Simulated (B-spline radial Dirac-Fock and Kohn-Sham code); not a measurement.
# Photoemission from Sg at 15000 eV, detector at θ = 54.7°, φ = 180°

System: the free seaborgium atom, configuration [Rn] 5f14 6d4 7s2 (predicted ground configuration). Model: Dirac-Hartree-Slater photoionisation with a Latter tail; cross sections with all multipoles, angular parameters from the dipole term and its interference with E2. Program: a radial B-spline solver. Thresholds are orbital energies of the model. For linearly polarised light dσ/dΩ = σ/(4π) [1 + β P₂(cos θ) + (δ + γ cos²θ) sin θ cos φ], with θ from the polarisation vector and φ the angle between the beam and the projection of the electron momentum on the plane normal to the polarisation. The dipole factor is 1 + βP₂ and the non-dipole term is the rest of the bracket. Open shells are filled statistically over j.

```
subshell  threshold (eV)   σ (kb)     β      γ       δ  dipole factor  non-dipole term  dσ/dΩ (kb/sr)
      3s          8699.2     2.97  1.57   0.74  -0.015          1.001           -0.190          0.192
   3p1/2          8263.7     4.64  1.55   0.05  -0.012          1.001           -0.005          0.368
   3p3/2          6339.1     8.80  1.64   0.06   0.050          1.001           -0.056          0.662
   3d3/2          5644.8     6.47  1.36   1.06   0.191          1.001           -0.444          0.287
   3d5/2          5292.6     7.72  1.24   1.30   0.187          1.001           -0.506          0.304
      4s          2413.6    0.986  1.63   0.09  -0.018          1.001           -0.009         0.0779
   4p1/2          2202.9     1.37  1.66   0.18  -0.016          1.001           -0.035          0.105
   4p3/2          1664.2     2.40  1.75   0.34   0.048          1.002           -0.131          0.166
   4d3/2          1330.6     1.55  1.44   1.40   0.155          1.001           -0.508         0.0610
   4d5/2          1238.3     1.86  1.22   1.52   0.171          1.001           -0.555         0.0661
   4f5/2           797.8    0.289  0.84   1.98   0.453          1.001           -0.910        0.00208
   4f7/2           771.0    0.334  0.78   1.98   0.477          1.001           -0.928        0.00194
      5s           590.8    0.296  1.64  -0.01  -0.019          1.001           +0.017         0.0240
   5p1/2           499.1    0.384  1.68   0.24  -0.016          1.001           -0.053         0.0290
   5p3/2           351.3    0.645  1.77   0.42   0.047          1.002           -0.152         0.0436
   5d3/2           216.3    0.362  1.45   1.47   0.147          1.001           -0.520         0.0139
   5d5/2           194.6    0.427  1.22   1.56   0.168          1.001           -0.564         0.0149
   5f5/2           39.44   0.0499  0.82   1.98   0.446          1.001           -0.903       0.000388
   5f7/2           35.47   0.0565  0.77   1.97   0.471          1.001           -0.921       0.000360
      6s           96.06   0.0660  1.65  -0.03  -0.019          1.001           +0.023        0.00538
   6p1/2           65.76   0.0744  1.69   0.26  -0.016          1.001           -0.058        0.00559
   6p3/2           39.22    0.107  1.78   0.43   0.047          1.002           -0.156        0.00717
   6d3/2            7.11   0.0116  1.45   1.48   0.145          1.001           -0.522       0.000441
   6d5/2            5.48   0.0119  1.21   1.57   0.167          1.001           -0.565       0.000414
      7s            8.62  0.00691  1.65  -0.03  -0.019          1.001           +0.024       0.000564
```

Values without a named source are computed, but for edge energies of neutral atoms, which are taken from tables.
